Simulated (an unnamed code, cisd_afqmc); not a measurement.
Species: SnH2F, charge 0, doublet. SnH2F (SMILES [F][SnH2], doublet).
B3LYP-D3(BJ)/def2-TZVP minimum from the unnamed code:
```
Sn
F 1 1.9486
H 1 1.7371 2 102.89
H 1 1.7371 3 112.86 2 -110.18
```
Charge 0, spin multiplicity 2.

Total energies in def2-SVP, 13 correlated electrons, 10 frozen orbitals. Radicals and triplets start from unrestricted determinants; spin-orbit coupling is neglected. Correlated methods leave the cores frozen (noble-gas shells, and filled d and f shells in the p block). Past Kr the def2 sets carry scalar-relativistic core potentials. The Monte Carlo rows (phaseless AFQMC, CISD trial, step 0.005/hartree) carry one-sigma bars that omit the constraint's bias. Outlying blocks are dropped, and bars are widened where a walk drifts. Over all cases where full CI ran beside it in this data, AFQMC minus full CI had a median of +0.1 mEh and passed +0.4 mEh in a tenth of the cases. Spin-orbit terms, left out, reach several kcal/mol for Br and I, and more for heavier atoms.

```tsv
method	program	energy (Eh)	minus CCSDTQ (mEh)
HF	unnamed code	-313.84792	287.37
MP2	unnamed code	-314.11134	23.95
CCSD	unnamed code	-314.12940	5.89
CCSD(T)	unnamed code	-314.13403	1.26
CCSDT(Q)	unnamed code	-314.13535	-0.06
CCSDTQ	unnamed code	-314.13529	0.00
AFQMC/CISD	cisd_afqmc	-314.1351 ± 0.0004	0.2 ± 0.4
```

Rough core times of the unnamed code's runs on a shared machine: CCSD(T) under 20 s, CCSDT(Q) 70 s, CCSDTQ 2 h.
